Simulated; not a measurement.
Results of a calculation; reference values are marked as such.
Rn V, 82 electrons, occupied as [Hg] 6p2. Level of theory: scalar-relativistic Kohn-Sham, LDA (Slater exchange, Perdew-Wang correlation), spin-polarised, spherical densities, point nucleus; open shells are filled with parallel spins first (spin-orbit coupling, left out, can overturn this in heavy ions) (a radial shooting solver on a logarithmic mesh with Libxc functionals).

Radial electron density D(r) = 4 pi r^2 rho(r):

r (bohr),D(r) (e/bohr),spin D(r)
0.0007859,11.22,-0.0000424
0.000915,13.89,-0.0000515
0.001057,16.96,-0.0000612
0.00123,20.84,-0.0000724
0.001421,25.22,-0.0000834
0.001654,30.67,-0.0000942
0.00191,36.69,-0.000102
0.002224,43.99,-0.000104
0.002568,51.81,-0.0000937
0.00299,60.97,-0.0000619
0.003453,70.35,0.00000208
0.004019,80.72,0.000128
0.004642,90.63,0.000333
0.005404,100.6,0.000690
0.006241,109.0,0.00123
0.007265,116.0,0.00210
0.008391,120.3,0.00334
0.009768,121.8,0.00525
0.01128,120.4,0.00780
0.01313,116.5,0.0115
0.01517,111.9,0.0159
0.01766,108.2,0.0217
0.02039,107.9,0.0278
0.02374,113.1,0.0342
0.02742,123.6,0.0388
0.03192,139.0,0.0403
0.03686,153.7,0.0369
0.04291,163.9,0.0272
0.04956,164.5,0.0138
0.05769,155.2,0.0000570
0.06663,141.6,-0.00523
0.07757,131.2,0.00464
0.08958,132.1,0.0290
0.1043,143.6,0.0592
0.1204,154.9,0.0725
0.1402,154.1,0.0552
0.1619,136.5,0.0186
0.1885,109.8,-0.00284
0.2177,93.36,0.0268
0.2534,94.27,0.0981
0.2927,104.6,0.140
0.3407,107.7,0.101
0.3935,94.52,0.0203
0.4581,69.80,0.00634
0.5291,48.65,0.125
0.6159,36.31,0.299
0.7113,31.94,0.339
0.8281,28.78,0.178
0.9564,23.91,-0.0125
1.113,17.43,0.0164
1.286,11.93,0.372
1.497,7.800,0.929
1.729,5.246,1.33
2.012,3.360,1.38
2.324,2.008,1.10
2.706,0.9874,0.653
3.125,0.4087,0.306
3.638,0.1232,0.101
4.201,0.02950,0.0259
4.891,0.004566,0.00421
5.648,0.0005299,0.000505

D(r) has 4 maxima, at r = 0.00977, 0.0465, 0.129, 0.327 bohr, and minima at 0.0191, 0.0827, 0.232 bohr, inside which lie 1.85, 10.95, 30.07 electrons.

The run behind this took 0.51 s of wall time on one thread (processor not recorded).
